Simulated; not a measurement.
Question: Name a neutral molecule of C, F, O, Si and H with HOMO energy (B3LYP/def2-TZVPP) between -7.65 and -7.35 eV and zero-point energy (PBE0-D4/def2-TZVP) between 51 and 67 kJ/mol (PBE0-D4/def2-TZVP geometry).

Answer: `O=C1O[SiH]1F` (-7.63 eV, 62.8 kJ/mol). Other molecules can fit too; these were computed, each in one conformer that needn't be the lowest.

B3LYP here is the variant with VWN-RPA as its local correlation; programs differ in this.

Wall-clock time of a run on this molecule: PBE0-D4/def2-TZVP vibrational analysis, 88 s. It ran on 2 threads of Arm Neoverse V1. Shared host; development build.
